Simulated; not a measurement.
All-electron atom: Mo2+ in [Ar] 3d10 4p6 4d4 5d2 (not the ground configuration).

All-electron calculation, scalar-relativistic Kohn-Sham, LDA (Slater exchange, Perdew-Wang correlation), spin-polarised, spherical densities, finite nucleus; open shells are filled with parallel spins first (spin-orbit coupling, left out, can overturn this in heavy ions); Fermi nuclear charge, rms radius 4.4091 fm. Program: a radial shooting solver on a logarithmic mesh with Libxc functionals.

Energy parts (eV):
part                       energy
total                 -109867.214
kinetic                113245.232
electron-nucleus      -263401.094
Hartree                 43494.757
exchange-correlation    -3206.109

Orbitals (lengths in bohr, moments of r in powers of bohr; r(max) is where P^2 peaks; r(90%) holds 90 % of the orbital's charge):
orbital  occ.  eigenvalue (eV)  r(90%)   r(max)
1s up       1        -19838.17  0.0631  0.02290
1s down     1        -19838.16  0.0631  0.02290
2s up       1        -2838.891   0.238   0.1298
2s down     1        -2838.208   0.238   0.1297
2p up       3        -2544.406   0.218   0.1036
2p down     3        -2543.873   0.218   0.1036
3s up       1        -517.3305   0.635   0.3840
3s down     1        -516.8253   0.634   0.3841
3p up       3        -420.8124   0.651   0.3772
3p down     3        -420.2603   0.651   0.3773
3d up       5        -263.2551   0.663   0.3217
3d down     5        -262.5171   0.662   0.3219
4p up       3         -75.7214    1.73    1.048
4p down     3         -72.2971    1.73    1.043
4d up       4         -36.5679    2.26    1.248
4d down     0         -33.1413    2.29    1.246
5d up       2         -11.1277    5.92    3.792
5d down     0          -9.3386    6.41    3.965

The highest occupied level is 5d up at -11.128 eV. The configuration is held as typed, so some empty levels lie below it. Spin moment in Bohr magnetons: 6. The spin density at the nucleus is -1.0089 e/bohr^3 (1s -0.0957, 2s -0.9592, 3s 0.0460). The density falls to 0.001 e/bohr^3 at r = 5.29 bohr. The electron density at the nucleus is 9.2e+04 e/bohr^3 (large components only).

The run behind this took 0.17 s of wall time on one thread (processor not recorded).
